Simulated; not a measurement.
Program: an electronic-structure code.

input.yaml

```yaml
crystal:
  periodic: [false, false, false]
  atoms:
    - { symbol: F, position_ang: [-2.787075, -0.870973, 1.786711] }
    - { symbol: B, position_ang: [-1.526958, -0.663986, 1.466746] }
    - { symbol: Si, position_ang: [0.163039, -0.413267, 2.481417] }
    - { symbol: "N", position_ang: [0.869935, -0.436551, 0.861562] }
    - { symbol: Si, position_ang: [-0.500456, -0.551019, -0.235427] }
    - { symbol: O, position_ang: [-0.813659, 0.874501, -1.160565] }
    - { symbol: Si, position_ang: [0.250818, 1.112926, -2.486402] }
    - { symbol: H, position_ang: [0.6821, -1.481983, 3.343977] }
    - { symbol: H, position_ang: [0.414692, 0.830314, 3.222149] }
    - { symbol: H, position_ang: [1.886383, -0.393026, 0.62531] }
    - { symbol: H, position_ang: [-0.331594, -1.663805, -1.194033] }
    - { symbol: H, position_ang: [1.628443, 1.389828, -2.072609] }
    - { symbol: H, position_ang: [-0.249084, 2.272015, -3.213852] }
    - { symbol: H, position_ang: [0.300516, -0.034173, -3.396282] }
basis:
  gaussian: { orbitals: STO-3G }
hamiltonian:
  xc: pbe
neb:
  order_check: false
  images: 3
  f_tol: 0.05
  max_iterations: 8
  initial_path: idpp
  climbing: true
  final_atoms:
    - { symbol: H, position_ang: [1.74798402, 1.17993907, -2.10906295] }
    - { symbol: H, position_ang: [0.10636011, 0.10606781, -3.41054478] }
    - { symbol: H, position_ang: [0.00973469, 2.45886379, -3.08286918] }
    - { symbol: H, position_ang: [-0.67864951, -1.50813086, -1.24778472] }
    - { symbol: H, position_ang: [1.81566132, -0.75606231, 0.50012741] }
    - { symbol: H, position_ang: [0.71184242, 0.56731065, 3.22837839] }
    - { symbol: H, position_ang: [0.56915921, -1.75911125, 3.23092128] }
    - { symbol: Si, position_ang: [0.32251216, 1.18670019, -2.44554757] }
    - { symbol: O, position_ang: [-0.69429654, 1.06992511, -1.06711043] }
    - { symbol: Si, position_ang: [-0.59892333, -0.43880441, -0.22999856] }
    - { symbol: "N", position_ang: [0.82066081, -0.62981343, 0.79119711] }
    - { symbol: Si, position_ang: [0.20784411, -0.57082258, 2.44809649] }
    - { symbol: B, position_ang: [-1.54637028, -0.46553358, 1.52089009] }
    - { symbol: F, position_ang: [-2.80641918, -0.4697272, 1.90200943] }
```

Command:

```bash
$ dft run input.yaml --threads 1 --pin off --max-ram 2048MiB --backend cpu --events-out ev --progress --plain --runs-dir out
```

**Question.** What does the program answer?

**Answer.** The input was rejected before any iteration.

```
Error: 14 input errors — fix all and re-run
  1. invalid value for `neb.final_atoms`: atom 0 is H but atom 0 of crystal.atoms is F — the final endpoint must list the same atoms in the same order
  2. invalid value for `neb.final_atoms`: atom 1 is H but atom 1 of crystal.atoms is B — the final endpoint must list the same atoms in the same order
  3. invalid value for `neb.final_atoms`: atom 2 is H but atom 2 of crystal.atoms is Si — the final endpoint must list the same atoms in the same order
  4. invalid value for `neb.final_atoms`: atom 3 is H but atom 3 of crystal.atoms is N — the final endpoint must list the same atoms in the same order
  5. invalid value for `neb.final_atoms`: atom 4 is H but atom 4 of crystal.atoms is Si — the final endpoint must list the same atoms in the same order
  6. invalid value for `neb.final_atoms`: atom 5 is H but atom 5 of crystal.atoms is O — the final endpoint must list the same atoms in the same order
  7. invalid value for `neb.final_atoms`: atom 6 is H but atom 6 of crystal.atoms is Si — the final endpoint must list the same atoms in the same order
[...]
 12. invalid value for `neb.final_atoms`: atom 11 is Si but atom 11 of crystal.atoms is H — the final endpoint must list the same atoms in the same order
 13. invalid value for `neb.final_atoms`: atom 12 is B but atom 12 of crystal.atoms is H — the final endpoint must list the same atoms in the same order
 14. invalid value for `neb.final_atoms`: atom 13 is F but atom 13 of crystal.atoms is H — the final endpoint must list the same atoms in the same order
```

Timing: the PBE/STO-3G path search behind this (14 atoms in its input) lasted 0.03 s of wall time on one thread of Arm Neoverse V1. The host was shared, so the time is rough. The program was a development build.
